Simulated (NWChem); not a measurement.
|  | SMILES | formula | geometry optimised at |
|---|---|---|---|
| A | [F][Al]([F])[Cl] | AlClF2 | PBE0/def2-SVP |
| B | O[Si](F)(F)O | SiH2O2F2 | PBE0/def2-SVP |
| C | COc1ccc[se]1 | C5H6OSe | PBE0/def2-SVP |
| D | C1=COC1 | C3H4O | PBE-D3(BJ)/def2-SVP |

### Question
Rank by dipole moment, lowest first, as NWChem gives it at LC-wPBE (HJS exchange hole, range parameter 0.4 per bohr)/6-31G*. Flexible species stand in one conformer each, which need not be the lowest.

### Answer
A (0.04 D), B (0.46 D), D (1.35 D), C (1.92 D)
